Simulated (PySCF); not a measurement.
BeH2, SMILES [BeH2]. Heavy atoms are numbered as in [BeH2:1]. Hydrogens are named by the atom that carries them.

The structure is a stationary point at PBE-D3(BJ)/def2-TZVPD. The isomer is the one that the SMILES or the coordinates give; other isomers of the formula were not compared.

Computed with B3LYP/def2-TZVPD (PySCF).

ESP charges are fitted to the potential on shells at 1.4 to 2.0 van der Waals radii. Atomic charges (e), one atom of each kind:

```csv
atom,meta-Löwdin,IAO,ESP fit
Be1 (BeH2),0.99,___,0.60
H on Be1,-0.49,___,-0.30
```

Task: What belongs in the gaps? (Estimate from the structure and the level; the computed values follow.)

Result: 
- Be1 (BeH2), IAO: 1.16
- H on Be1, IAO: -0.58
